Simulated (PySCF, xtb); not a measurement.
Ga(OH)3(NH3) (GaH₆NO₃), SMILES N.[Ga]([OH])([OH])[OH] (of its parts, which are bonded in the computed structure), neutral, multiplicity 1. Other conformers were not sampled.

Harmonic wavenumbers (cm⁻¹) from xtb with GFN2-xTB at its own minimum, in rising order: 96, 99, 105, 162, 163, 190, 227, 259, 266, 337, 432, 432, 489, 547, 547, 602, 633, 635, 1176, 1478, 1478, 3383, 3407, 3409, 3674, 3675, 3681.

Q: What does PySCF with B3LYP-D3(BJ)/def2-SVP give at its own minimum? (Estimate from the structure and the level; the computed values follow.)

A: 72, 72, 158, 159, 159, 207, 216, 216, 253, 388, 607, 607, 628, 688, 688, 794, 809, 809, 1144, 1614, 1614, 3460, 3593, 3593, 3855, 3855, 3856. Paired by order, the mean absolute difference is 106 cm⁻¹ and the zero-point energies are 45.1 and 48.8 kcal/mol.
